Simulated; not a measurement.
Results of a calculation; reference values are marked as such.
Cm37+, 59 electrons, occupied as [Kr] 4d10 4f13 (the NIST ground configuration).

Level of theory: Dirac Kohn-Sham, relativistic LDA (MacDonald-Vosko exchange, VWN5 correlation), spin-unpolarised, spherical densities, finite nucleus; open shells fill j = l - 1/2 first; Fermi nuclear charge, rms radius 5.8153 fm (a radial shooting solver on a logarithmic mesh with Libxc functionals).

Energy parts (Ry):
| part | energy |
|---|---|
| total | -61090.5228 |
| kinetic | 76380.4600 |
| electron-nucleus | -153599.4711 |
| Hartree | 16875.1217 |
| exchange-correlation | -746.6334 |

Orbitals (lengths in bohr, moments of r in powers of bohr; r(90%) holds 90 % of the orbital's charge):
| orbital | occ. | eigenvalue (Ry) | r(90%) | small-component weight |
|---|---|---|---|---|
| 1s1/2 | 2 | -9452.445 | 0.0240 | 1.40e-01 |
| 2s1/2 | 2 | -1870.728 | 0.0844 | 3.32e-02 |
| 2p1/2 | 2 | -1812.765 | 0.0727 | 3.34e-02 |
| 2p3/2 | 4 | -1469.786 | 0.0870 | 2.78e-02 |
| 3s1/2 | 2 | -545.3960 | 0.204 | 1.15e-02 |
| 3p1/2 | 2 | -518.5142 | 0.196 | 1.15e-02 |
| 3p3/2 | 4 | -438.0953 | 0.222 | 9.85e-03 |
| 3d3/2 | 4 | -395.4748 | 0.198 | 9.76e-03 |
| 3d5/2 | 6 | -379.3958 | 0.205 | 9.36e-03 |
| 4s1/2 | 2 | -204.9050 | 0.422 | 4.39e-03 |
| 4p1/2 | 2 | -192.4838 | 0.423 | 4.30e-03 |
| 4p3/2 | 4 | -170.1712 | 0.470 | 3.69e-03 |
| 4d3/2 | 4 | -150.3750 | 0.470 | 3.50e-03 |
| 4d5/2 | 6 | -146.1918 | 0.483 | 3.35e-03 |
| 4f5/2 | 6 | -120.2252 | 0.467 | 3.05e-03 |
| 4f7/2 | 7 | -119.0362 | 0.473 | 2.99e-03 |

The highest occupied level is 4f7/2 at -1619.6 eV. The density falls to 0.001 e/bohr^3 at r = 1.02 bohr. For comparison, the ionisation energy in NIST's Atomic Spectra Database is 1560 eV (theoretical). In exact Kohn-Sham theory the highest level is minus the ionisation energy, but local and semilocal functionals leave it too shallow, through self-interaction and a potential that decays too fast; potentials with the right tail come closer. The electron density at the nucleus is 8.487e+06 e/bohr^3.

Beside tabulated values, note that spin-unpolarised runs miss the spin-polarisation part of the exchange energy of open shells.

The run behind this took 0.12 s of wall time on one thread (processor not recorded).
